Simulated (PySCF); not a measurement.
Consider `CO[Si@@H](C)Cl` (C2H7ClOSi). Coordinates in Å; atoms count from 1 in this order:
```
C     1.8928    0.5769   -0.8395
O     0.5245    0.2709   -0.7494
Si   -0.3190   -0.0509    0.6372
C    -2.0506   -0.4949    0.1640
Cl    0.5883   -1.6655    1.6096
H     2.1523    1.4699   -0.2432
H     2.1333    0.7817   -1.8926
H     2.5155   -0.2668   -0.4959
H    -0.2071    1.0868    1.5927
H    -2.6407   -0.7615    1.0535
H    -2.0438   -1.3544   -0.5227
H    -2.5373    0.3535   -0.3414
```

Computed at PBE0-D3(BJ)/ma-def2-TZVP // PBE0-D3(BJ)/ma-def2-SVP with PySCF (density fitting, grid level 2). Zero-point and thermal terms (298.15 K, 1 bar) come from unscaled GFN2-xTB harmonic frequencies, with soft modes damped to free rotors in the entropy. These were taken at the GFN2-xTB minima.

(1) Rank these of its positions by gas-phase deprotonation enthalpy, most acidic first.
A. C4 (methyl carbon)
B. Si3 (silicon)

(2) For C4 (methyl carbon), what are ΔE (electronic) and ΔG(298 K) of the loss of the proton?

## Answers

(1) B (1541 kJ/mol), A (1579 kJ/mol).

(2) ΔE = 1613 and ΔG = 1548 kJ/mol, beside ΔH = 1579 kJ/mol. The product is `[CH2-][SiH](Cl)OC`.

Known limits: C1 is not listed: the run failed or kept an imaginary mode, or the ion rearranged or equalled another.

A run of the PySCF calculation behind this (12 atoms in its input) took 15 min on one thread of Intel Xeon at 2.5 GHz, with a peak memory of 0.68 GiB. The host was shared with other jobs, which can slow a run.
